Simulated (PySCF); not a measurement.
CH, charge +1, singlet, geometry from GFN2-xTB (a state made from the parent by changing its charge); M062X/6-31G, SS(V)PE(dimethylsulfoxide) in PySCF.

Here is a job for PySCF.
```python
from pyscf import gto, scf, dft, solvent

mol = gto.M(
    atom='''
C    -0.00000000   -0.00000000   -0.17147693
H     0.00000000    0.00000000    1.02886157
''',
    basis='6-31g',
    charge=1,
    verbose=3,
)

mf = dft.RKS(mol)
mf.xc = 'm062x'
mf = mf.PCM()
mf.with_solvent.method = 'SS(V)PE'
mf.with_solvent.eps = 46.826
mf.kernel()
mf.analyze()
```

Problem. What does PySCF print? Leave out banner, timings and long lists.

Solution. 
```
WARN: PCM is an experimental feature. It is still in testing.
Features and APIs may be changed in the future.

converged SCF energy = -38.1849353261128
**** MO energy ****
MO #1   energy= -10.9227651223702  occ= 2
MO #2   energy= -0.868597931415719 occ= 2
MO #3   energy= -0.521470495439082 occ= 2
MO #4   energy= -0.222699566209797 occ= 0
MO #5   energy= -0.222699566209797 occ= 0
MO #6   energy= 0.0828140363975155 occ= 0
MO #7   energy= 0.488048206036069  occ= 0
MO #8   energy= 0.488048206036069  occ= 0
MO #9   energy= 0.515643867794217  occ= 0
MO #10  energy= 0.62877016486774   occ= 0
MO #11  energy= 0.810670467484462  occ= 0
 ** Mulliken atomic charges  **
charge of    0C =      0.70384
charge of    1H =      0.29616

WARN: System has nonzero charge 1; the dipole moment is origin-dependent.
Location of origin: [0. 0. 0.]

Dipole moment(X, Y, Z, Debye):  0.00000,  0.00000,  1.87811
```
